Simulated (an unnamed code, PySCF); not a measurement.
Species: C$_{2}$H$_{8}$AlO (charge +1, singlet). It need not be the lowest isomer of its formula. 
Coordinates optimised at B3LYP-D3(BJ)/def2-TZVP (unnamed code):
SMILES: [CH3][Al+]([CH3])<-[OH2]
```xyz
12

Al     0.1606    -0.1339     0.1269
C      1.8146    -0.0362    -0.8418
H      2.5923    -0.6130    -0.3378
H      2.1717     0.9939    -0.9271
H      1.7129    -0.4355    -1.8548
C     -0.7973    -0.8120     1.6455
H     -1.6451    -1.4330     1.3432
H     -1.1863    -0.0035     2.2708
H     -0.1462    -1.4264     2.2702
O     -1.0957     0.9135    -0.8657
H     -0.9008     1.3861    -1.6903
H     -2.0241     1.0524    -0.6205
```
Charge +1, spin multiplicity 1.

Wanted: vertical ionisation energy (to the doublet state of charge +2; each state is the SCF solution reached for its spin), in eV. Cores are frozen in the correlated levels unless marked. UHF or UKS for open shells. Spin-orbit coupling is left out. No relativistic terms. 

| level | program | vertical ionisation energy (eV) |
|---|---|---|
| HF/aug-cc-pV(D+d)Z | unnamed code | 14.51 |
| HF/aug-cc-pV(T+d)Z | unnamed code | 14.44 |
| SVWN5/def2-TZVPD | unnamed code | 15.04 |
| PBE/def2-TZVPD | unnamed code | 14.85 |
| r2SCAN/def2-TZVPD | unnamed code | 14.92 |
| B3LYP/def2-TZVPD | unnamed code | 15.05 |
| wB97X-V/def2-TZVPD | unnamed code | 15.30 |
| SCS-MP2/aug-cc-pV(D+d)Z | unnamed code | 15.44 |
| CCSD(T)/aug-cc-pV(D+d)Z | unnamed code | 15.30 |

For comparison, minus the highest occupied orbital energy (PySCF): 11.53 eV at BLYP/def2-TZVPD, 14.06 eV at M06-2X/def2-TZVPD, 15.90 eV at HF/def2-TZVPD.
